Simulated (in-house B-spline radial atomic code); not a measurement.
Inner levels of roentgenium as electrons are removed. A shift is the extra binding of the orbital against the neutral atom ([Rn] 5f14 6d10 7s1). The density at the nucleus is averaged over the nuclear charge. Computed with a B-spline radial code for spherical atoms: Dirac-Hartree-Fock, average of the configuration, finite nuclei.

For ions that NIST doesn't list, the configuration is carried over from the isoelectronic series.

```tsv
ion	configuration	shift of 3p3/2 (eV)	shift of 3s1/2 (eV)	shift of 2p3/2 (eV)	radius of 3p3/2 (bohr)	radius of 3s1/2 (bohr)	radius of 2p3/2 (bohr)	Σ<r²> (bohr²)	change of density at nucleus (bohr⁻³)
Rg81+	[Ar] 3d10 4s2	5588.39	5678.61	5987.33	0.12019	0.10659	0.044927	0.36614	-50170.9
Rg82+	[Ar] 3d10 4s1	5721.85	5811.81	6142.78	0.12002	0.10659	0.044913	0.3141	-232200
Rg83+	[Ar] 3d10	5855.94	5945.66	6299.14	0.11986	0.10653	0.0449	0.26265	-416891
Rg84+	[Ar] 3d9	6054.4	6157.78	6569.5	0.1194	0.10624	0.044865	0.24767	-405919
Rg85+	[Ar] 3d8	6254.18	6371.24	6842.05	0.11895	0.10595	0.04483	0.23297	-394799
Rg86+	[Ar] 3d7	6455.29	6586.04	7116.81	0.11849	0.10566	0.044794	0.21857	-383528
Rg87+	[Ar] 3d6	6657.73	6802.19	7393.76	0.11805	0.10537	0.044758	0.20444	-372108
Rg88+	[Ar] 3d5	6861.51	7019.68	7672.91	0.1176	0.10508	0.044721	0.19057	-360537
Rg89+	[Ar] 3d4	7066.62	7238.51	7954.25	0.11715	0.10479	0.044683	0.17698	-348815
Rg90+	[Ar] 3d3	7273.05	7458.68	8237.78	0.11671	0.1045	0.044645	0.16364	-336942
Rg91+	[Ar] 3d2	7480.83	7680.19	8523.49	0.11627	0.10422	0.044606	0.15056	-324916
Rg92+	[Ar] 3d1	7689.93	7903.03	8811.4	0.11583	0.10393	0.044567	0.13772	-312738
Rg93+	[Ne] 3s2 3p6	7900.38	8127.22	9101.49	0.1154	0.10364	0.044527	0.12512	-300408
```

Run times: 14 timed runs behind this needed 0.34 to 2.2 s of wall time each (median 0.53 s), on one thread (processor not recorded).
